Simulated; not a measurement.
The numbers below are computed, except where a source is named.
Ionisation ladder of thorium, from Th24+ to Th45+. Each ion is in the ground configuration listed by NIST, and IE = E(next ion) - E(this ion). Level of theory: scalar-relativistic Kohn-Sham, SCAN, spin-polarised, spherical densities, finite nucleus; open shells are filled with parallel spins first (spin-orbit coupling, left out, can overturn this in heavy ions); meta-GGA in the generalised Kohn-Sham scheme; Fermi nuclear charge, rms radius 5.7848 fm (a radial shooting solver on a logarithmic mesh with Libxc functionals).

species           configuration  E (hartree)  IE, Delta-SCF (eV)  <r> HOMO (bohr)  IE, NIST (eV)    kind  error (eV)
Th24+    [Kr] 4d10 4f14 5s2 5p4  -26212.2850              708.69            0.712            720  theory       -11.3
Th25+    [Kr] 4d10 4f14 5s2 5p3  -26186.2412              747.91            0.707            750  theory        -2.1
Th26+    [Kr] 4d10 4f14 5s2 5p2  -26158.7562              778.48            0.702            830  theory       -51.5
Th27+    [Kr] 4d10 4f14 5s2 5p1  -26130.1474              809.15            0.696            870  theory       -60.8
Th28+        [Kr] 4d10 4f14 5s2  -26100.4115              950.17            0.640            970  theory       -19.8
Th29+        [Kr] 4d10 4f14 5s1  -26065.4934              987.24            0.636           1010  theory       -22.8
Th30+            [Kr] 4d10 4f14  -26029.2131              1159.0            0.353           1090  theory       +69.0
Th31+            [Kr] 4d10 4f13  -25986.6190              1218.6            0.349           1160  theory       +58.6
Th32+            [Kr] 4d10 4f12  -25941.8373              1279.1            0.345           1240  theory       +39.1
Th33+            [Kr] 4d10 4f11  -25894.8329              1340.5            0.341           1310  theory       +30.5
Th34+            [Kr] 4d10 4f10  -25845.5719              1402.7            0.338           1380  theory       +22.7
Th35+             [Kr] 4d10 4f9  -25794.0221              1465.9            0.334           1460  theory        +5.9
Th36+             [Kr] 4d10 4f8  -25740.1521              1529.8            0.331           1530  theory        -0.2
Th37+             [Kr] 4d10 4f7  -25683.9322              1616.6            0.326           1600  theory       +16.6
Th38+             [Kr] 4d10 4f6  -25624.5219              1684.0            0.323           1680  theory        +4.0
Th39+             [Kr] 4d10 4f5  -25562.6375              1752.2            0.320           1760  theory        -7.8
Th40+             [Kr] 4d10 4f4  -25498.2465              1821.2            0.317           1830  theory        -8.8
Th41+             [Kr] 4d10 4f3  -25431.3181              1891.1            0.314           1910  theory       -18.9
Th42+             [Kr] 4d10 4f2  -25361.8223              1961.7            0.311           1980  theory       -18.3
Th43+             [Kr] 4d10 4f1  -25289.7306              2033.1            0.308           2060  theory       -26.9
Th44+                 [Kr] 4d10  -25215.0156              2413.7            0.329           2390  theory       +23.7
Th45+                  [Kr] 4d9  -25126.3152              2480.7            0.327           2455  theory       +25.7

Reference values: NIST Atomic Spectra Database (exp. = measured, semi-emp. = semi-empirical, theory = theoretical value adopted there). The ionisation energy per charge of the ion left behind rises most, in proportion, at Th44+ ([Kr] 4d10), from 46.207 to 53.637 eV. Open shells are spherical and high-spin; term and fine-structure splittings are not resolved. Spin-orbit splitting is averaged out at the scalar-relativistic level.

Timing: 23 timed runs behind this took 0.23 to 0.33 s of wall time each (median 0.26 s), on one thread (processor not recorded).
